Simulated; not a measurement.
Reactions of CH₈O₂Si₂, SMILES `C[SiH](O)O[SiH3]`.

Gas-phase electronic energies from the program, PBE0-D4/def2-TZVP geometries. CBS: MP2 limit from def2 TZ/QZ plus the TZ coupled-cluster correction, frozen cores. This one scheme is used for every species. DFT in def2-TZVPP. Elements past krypton have def2 core potentials. For Br, Sb outer-core shells are correlated without core-valence functions, which leaves a few kJ/mol of doubt a bond. Scalar relativity is left out up to krypton. One conformer a species, not always the lowest.

```csv
reaction,CCSD(T)/CBS(def2) (eV)
`C[SiH](O)O[SiH3]` → `C[SiH](O)O` + `[SiH2]`,3.53
`C[SiH](O)O[SiH3]` → `OC(O)[SiH2][SiH3]`,5.02
`C[SiH](O)O[SiH3]` + `C[O][Sb]([CH3])[O]C` → `C[O][Sb]([SiH3])[O]C` + `CO[SiH](C)O`,1.95
`C[SiH](O)O[SiH3]` + `BN` → `BN[SiH3]` + `C[SiH](O)O`,0.69
`C[SiH](O)O[SiH3]` + NH₃ → `C[SiH](N)O[SiH3]` + H₂O,?
`C[SiH](O)O[SiH3]` + `N=C(O)[SiH3]` → `N=C([SiH3])O[SiH3]` + `C[SiH](O)O`,0.22
`C[SiH](O)O[SiH3]` → `O[SiH2]C(O)[SiH3]`,?
`C[SiH](O)O[SiH3]` + CH₃OH → `CO[SiH](O)O[SiH3]` + CH₄,-1.23
`C[SiH](O)O[SiH3]` → `CO[SiH2]O[SiH3]`,?
`C[SiH](O)O[SiH3]` + HBr → `O[SiH](Br)O[SiH3]` + CH₄,-1.11
```

Fill in the missing values. (Best estimate.)

Computed: `C[SiH](O)O[SiH3]` + NH₃ → `C[SiH](N)O[SiH3]` + H₂O: +0.48 eV; `C[SiH](O)O[SiH3]` → `O[SiH2]C(O)[SiH3]`: +3.58 eV; `C[SiH](O)O[SiH3]` → `CO[SiH2]O[SiH3]`: +1.13 eV.

Largest T1 diagnostic: 0.015, for `C[O][Sb]([SiH3])[O]C`.

Wall-clock times of runs on species here (2 to 15 atoms): PBE0-D4/def2-TZVPP single point (21 runs), 0.2 to 13 s each on 2 to 4 threads, plus one NVIDIA H100 GPU for 6 of the runs; PBE0-D4/def2-TZVP relaxation (21 runs), 0.8 s to 4.5 min each on 2 to 4 threads, plus one NVIDIA H100 GPU for 6 of the runs. They ran on various AMD EPYC, Arm Neoverse and Intel Xeon processors (where recorded). Some hosts and some GPUs were shared, and the program was a development build.
